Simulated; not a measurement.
Problem. Species: Es LIX. Configuration: [Kr] 4d5. Method: Dirac Kohn-Sham, PBE, spin-unpolarised, spherical densities, point nucleus; open shells are shared between the two j in proportion to 2j + 1; computed with a radial shooting solver on a logarithmic mesh with Libxc functionals. Some entries of the table are withheld. Estimate them.

orbital  occ.  eigenvalue (Ry)  <1/r> (bohr^-1)
1s1/2       2              (1)            142.0
2s1/2       2              (2)            36.50
2p1/2       2        -2134.314            36.30
2p3/2       4        -1725.469            24.84
3s1/2       2        -738.0395            13.28
3p1/2       2        -708.7464              (3)
3p3/2       4        -610.2512              (4)
3d3/2       4        -566.9635              (5)
3d5/2       6        -547.7694              (6)
4s1/2       2        -340.4466            6.195
4p1/2       2              (7)            6.096
4p3/2       4              (8)            5.044
4d3/2       2        -275.4419              (9)
4d5/2       3        -269.0627             (10)
5s1/2       0        -194.4289            3.491
5p1/2       0        -188.0499            3.436
5p3/2       0        -173.9185            2.977

Solution. 
(1) 1s1/2 eigenvalue (Ry): -10453.22
(2) 2s1/2 eigenvalue (Ry): -2200.968
(3) 3p1/2 <1/r> (bohr^-1): 13.14
(4) 3p3/2 <1/r> (bohr^-1): 10.10
(5) 3d3/2 <1/r> (bohr^-1): 9.975
(6) 3d5/2 <1/r> (bohr^-1): 9.418
(7) 4p1/2 eigenvalue (Ry): -327.2927
(8) 4p3/2 eigenvalue (Ry): -294.7793
(9) 4d3/2 <1/r> (bohr^-1): 4.919
(10) 4d5/2 <1/r> (bohr^-1): 4.722

Time and hardware: the run behind this took 0.12 s of wall time on one thread (processor not recorded).
